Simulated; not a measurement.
A made-up structure of CH₄BClSi, closed shell:

| atom | x (Å) | y (Å) | z (Å) |
| --- | --- | --- | --- |
| B1 | -0.6414 | 1.2003 | -0.2630 |
| Si2 | 0.5051 | 0.1909 | 0.5413 |
| C3 | 0.3469 | -1.2200 | -0.0264 |
| Cl4 | -0.7843 | -1.8930 | -1.3062 |
| H5 | -1.4766 | 0.8345 | -1.1725 |
| H6 | -0.5209 | 2.1655 | 0.1365 |
| H7 | 1.5869 | 0.5029 | 1.6725 |
| H8 | 0.9843 | -1.7811 | 0.4179 |

It is relaxed with PBE-D4/def2-SVP and then PBE0-D4/def2-TZVP. Atoms count as bonded within 1.22 times the sum of their covalent radii (H–H: 0.88 Å). The end point is not checked to be a true minimum.

Problem. Does its bonding change? (Judge from chemistry; the calculation decides.)

Solution. The calculation gives: No: no bond forms or breaks.

Where it ends: The first stage lowers the energy by 3.83 eV in 8 steps. It ends as CH₄BClSi ([BH2][SiH][CH][Cl]):
```
atom    x (Å)    y (Å)    z (Å)
  B1  -0.7371   1.5047  -0.2649
 Si2   0.4701   0.1710   0.5014
  C3   0.4538  -1.4952  -0.0041
 Cl4  -0.5729  -2.1704  -1.1879
  H5  -1.5093   1.1621  -1.1065
  H6  -0.7146   2.6433   0.0912
  H7   1.4865   0.4215   1.5503
  H8   1.1237  -2.2370   0.4205
```

Labels in which every atom is bracketed show which atoms are joined, not bond orders.

For scale, one of the runs: PBE0-D4/def2-TZVP relaxation, 160 basis functions, launched by `dft run in.yaml --threads 2 --pin off --events-out ev --progress --plain --max-ram 4352MiB`. The run took about 31 s on 2 CPU threads of an Arm Neoverse V2 (shared host).
